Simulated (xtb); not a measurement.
AlI₂ (SMILES [I][Al+][I]), charge +1, singlet, at a GFN2-xTB geometry (such geometries of metal compounds can be far from the true shape); GFN2-xTB (xtb).

A correct input:

Input for xtb:
```
$ xtb mol.xyz --gfn 2 --chrg 1 --uhf 0 --json

# file mol.xyz
3

Al     0.00000000     0.00000000     0.00000000
I     -0.00000000    -0.00000000    -2.47377043
I      0.00000000     0.00000000     2.47377043
```

It converges to -8.32149 Eh.

Edit:
```diff
-$ xtb mol.xyz --gfn 2 --chrg 1 --uhf 0 --json
+$ xtb mol.xyz --gfn 3 --chrg 1 --uhf 0 --json
```

What happens when this is run?

--gfn 3 names no method. The program accepts it and gives the same energy as the correct input, -8.32149 Eh, so here the slip does no harm.

Edit:
```diff
 3
-
```

Predict the outcome of the edited job.

The XYZ file lacks its comment line. The program stops before any SCF cycle: `-1- Error: Atom number missmatch in xyz file`.

Edit:
```diff
-$ xtb mol.xyz --gfn 2 --chrg 1 --uhf 0 --json
+$ xtb mol.xyz --gfn 2 --chrg 2 --uhf 0 --json
```

Predict the outcome of the edited job.

The charge was typed as 2. The run ends without an error, but with the wrong result: -7.55055 Eh against -8.32149 Eh for the correct input (483.8 kcal/mol). Signs: gap 3.14 eV in place of 2.88 eV; gradient norm 0.032 Eh/bohr in place of 0.000 Eh/bohr.

Edit:
```diff
-I     -0.00000000    -0.00000000    -2.47377043
-I      0.00000000     0.00000000     2.47377043
+I    -0.00000000   -0.00000000   -4.67474861
+I     0.00000000    0.00000000    4.67474861
```

Predict the outcome of the edited job.

Coordinates in bohr were typed where the program reads ångström. The run ends without an error, but with the wrong result: -8.07625 Eh against -8.32149 Eh for the correct input (153.9 kcal/mol). Signs: gap 0.00 eV in place of 2.88 eV; gradient norm 0.009 Eh/bohr in place of 0.000 Eh/bohr.
